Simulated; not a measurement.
Reaction (formal exchange of groups at the Se–Si bond): `B[Se][SiH2][SiH3]` + `C=O` → `B[Se]C=O` + `[SiH3][SiH3]`

Computed with an electronic-structure code on PBE0-D4/def2-TZVP structures; ΔE is electronic, products minus reactants. CBS: MP2 limit from def2 TZ/QZ plus the TZ coupled-cluster correction, frozen cores. This one scheme is used for every species. DFT in def2-TZVPP. B3LYP here is the variant with VWN-RPA as its local correlation; programs differ in this. HSE06 is defined as in plane-wave codes. For Se outer-core shells are correlated without core-valence functions, which leaves a few kJ/mol of doubt a bond. Scalar relativity is left out up to krypton. One conformer a species, not always the lowest.

```
             level  ΔE (kcal/mol)  difference from CCSD(T)/CBS
       LDA (SPW92)            7.6                         -6.9
           BLYP-D4            9.3                         -5.2
         r2SCAN-D4           10.1                         -4.4
            B97M-V           10.6                         -3.9
           PBE0-D4           12.6                         -1.9
        r2SCAN0-D4           12.6                         -1.9
          HSE06-D4           12.5                         -2.0
          BHLYP-D4           14.9                          0.4
          PBE-QIDH           13.7                         -0.8
               PBE            8.6                         -5.9
             B3LYP            9.9                         -4.6
       HF/def2-SVP           16.8                          2.3
      MP2/def2-SVP           14.3                         -0.2
     CCSD/def2-SVP           14.7                          0.2
SCS-MP2/def2-TZVPP           13.8                         -0.7
     HF/def2-QZVPP           15.7                          1.2
       CCSD(T)/CBS           14.5                            0
```

(1) What do rigid-rotor, harmonic-oscillator terms from PBE0-D4/def2-TZVP frequencies (298.15 K, 1 bar) make of the CCSD(T)/CBS value? (Best estimate.)

Largest T1 diagnostic among the species: 0.016.

Answers

(1) Computed: ΔZPE = -1.1 kcal/mol, ΔH = +12.9 kcal/mol, ΔS = -13 J/(mol·K), ΔG = +13.8 kcal/mol.

From BLYP to BHLYP (50 % exact exchange), in def2-TZVPP and without D4, ΔE moves by +5.4 kcal/mol. At CCSD(T), def2-SVP lies −0.8 kcal/mol from the extrapolated value and def2-TZVPP −1.3 kcal/mol. In def2-TZVPP, CCSD(T) changes the Hartree–Fock value by −2.7 kcal/mol (the triples alone add −0.9 kcal/mol) and MP2 changes it by −1.9 kcal/mol.

CCSD(T)/CBS has its own doubt, a few kJ/mol and more with outer-core shells, so smaller differences from it don't rank the levels.

Wall times of runs on species here (4 to 11 atoms): HSE06-D4/def2-TZVPP single point (2 runs), 0.45 to 1.6 s each on 2 threads; BHLYP-D4/def2-TZVPP single point (4 runs), 0.35 to 4.3 s each on 2 to 4 threads; r2SCAN0-D4/def2-TZVPP single point (4 runs), 0.7 to 7 s each on 2 to 4 threads; B97M-V/def2-TZVPP single point (4 runs), 1.1 to 15 s each on 2 to 4 threads; MP2/def2-QZVPP single point (3 runs), 8.5 to 27 s each on 2 to 4 threads; PBE0-D4/def2-TZVP vibrational analysis (4 runs), 4 s to 2.1 min each on 2 to 4 threads. They ran on Arm Neoverse V1 or Intel Xeon 6975P-C (where recorded). Some hosts were shared with other jobs. The program was a development build.
